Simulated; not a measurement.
Exchange energies: the exact (Fock) value of the Kohn-Sham orbitals and density-functional approximations, as 100 (|E| - |E exact|)/|E exact|, negative where the magnitude is too small. Species: Cu27+ [He]; Pb4+ [Xe] 4f14 5d10; Ra [Rn] 7s2; U32+ [Kr] 4d10 4f14; F2+ [He] 2s2 2p3. Method: non-relativistic Kohn-Sham, exchange-only PBE, spin-polarised, spherical densities, point nucleus; computed with a radial shooting solver on a logarithmic mesh with Libxc functionals. Every spin shell is full or empty, so the densities are truly spherical. Functionals are evaluated on that one density, not self-consistently.

functional          Cu27+      Pb4+        Ra      U32+       F2+
exact (hartree)  -17.8900  -358.128  -401.248  -397.667  -9.17876
LDA                -14.20     -3.79     -3.69     -4.00    -10.25
PBE                 -2.04     -0.37     -0.38     -0.52     -0.84
OPTX                -0.57     +1.91     +1.95     +1.88     -0.06
WC                  -3.99     -0.65     -0.63     -0.83     -2.33
APBE                -0.50     +0.21     +0.19     +0.05     +0.49
TPSS                +0.03     -0.46     -0.49     -0.60     +0.29
revTPSS             +0.02     -0.92     -0.93     -1.05     -0.16
r2SCAN              +0.03     -0.20     -0.24     -0.33     -0.10

Cost: 5 timed runs behind this needed 0.08 to 0.43 s of wall time each (median 0.29 s), on one thread (processor not recorded).
